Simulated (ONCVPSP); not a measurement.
Scattering properties, ONCV potential for Ca (Z = 20)

```json
{
  "Element": "calcium",
  "Generator": "ONCVPSP 4.0.1",
  "Type": "optimised norm-conserving Vanderbilt (ONCV)",
  "Functional": "PW91",
  "Relativity": "scalar-relativistic",
  "Frozen core": "[Ne]",
  "Valence charge": "10",
  "Reference configuration": "3s2 3p6 4s1 4p1",
  "Partial waves": "3s+4s: rc 1.95 bohr, ncon 4, nbas 8, qcut 5.8 1/bohr, 3 projectors, debl 1.7 Ha; 3p+4p: rc 2.15 bohr, ncon 4, nbas 8, qcut 7.5 1/bohr, 2 projectors; d scattering state at 0.03 Ha: rc 1.95 bohr, ncon 4, nbas 7, qcut 5.2 1/bohr, local",
  "Local potential": "the d channel",
  "Core correction": "Teter function, fcfact 4.5, rcfact 1.05"
}
```

In the d channel the program set the typed energies aside and used -0.113 Ha.

The phase is arctan(r·R′/R) of the radial function R(r), unwrapped; energies in Ha, scanned from -3 to 5 Ha. A pole is an energy at which the radial function vanishes at the test radius. The pseudo phase is shifted by a multiple of π to meet the all-electron one at the reference energy, and phase errors are pseudo minus all-electron; the curves can meet again beyond the range given. Levels narrower than the energy grid can be missing from the lists of poles.

Task: For each channel, where are the poles, and over which energies does the pseudopotential scatter like the atom?

Result:

```tsv
channel	radius (bohr)	reference energy (Ha)	poles, all-electron	poles, pseudo	unbroken range about the reference energy with phases within 0.05 rad	phase error 1 Ha above the reference energy (rad)
s	1.98	-0.16	-1.53, 4.12	-1.53, 4.11	the whole range	+0.000
p	2.18	-0.07	-0.87, 3.42	-0.87, 2.94	below 3.0	-0.023
d	1.98	-0.11	0.48, 4.82	0.59	-0.4 to 0.6	+0.091
```

Phases in the p channel:

| E (Ha) | all-electron | pseudo |
| --- | --- | --- |
| -2.98 | 1.300 | 1.299 |
| -2.54 | 1.254 | 1.254 |
| -2.10 | 1.171 | 1.171 |
| -1.66 | 0.936 | 0.935 |
| -1.22 | -0.830 | -0.830 |
| -0.78 | -1.635 | -1.635 |
| -0.34 | -1.844 | -1.844 |
| 0.10 | -2.075 | -2.075 |
| 0.54 | -2.616 | -2.621 |
| 0.98 | -3.722 | -3.745 |
| 1.42 | -4.272 | -4.294 |
| 1.86 | -4.474 | -4.497 |
| 2.30 | -4.576 | -4.604 |
| 2.74 | -4.641 | -4.681 |
| 3.18 | -4.689 | -4.753 |
| 3.62 | -4.731 | -4.855 |
| 4.06 | -4.773 | -5.130 |
| 4.50 | -4.821 | -6.918 |
| 4.94 | -4.887 | -7.574 |

Run time: the ONCVPSP run behind this took 4 s of wall time on one thread (processor not recorded).
